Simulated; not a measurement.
Results of a calculation; reference values are marked as such.
Al, 13 electrons, occupied as [Ne] 3s1 3p1 4p1 (not the ground configuration). Code: a radial shooting solver on a logarithmic mesh with Libxc functionals. Model: non-relativistic Kohn-Sham, BP86, spin-polarised, spherical densities, point nucleus; open shells are filled with parallel spins first.

X-ray form factor f0, the Fourier transform of the density (f0(0) = 13):

sin(theta)/lambda (1/angstrom)  f0 (electrons)
0.05                                    11.792
0.1                                     10.840
0.15                                     9.982
0.2                                      9.160
0.25                                     8.474
0.3                                      7.872
0.4                                      6.750
0.5                                      5.671
0.6                                      4.694
0.8                                      3.216
1                                        2.335
1.25                                     1.764
1.5                                      1.483
2                                        1.191

Cost: the calculation behind this took 0.17 s of wall time on one thread (processor not recorded).
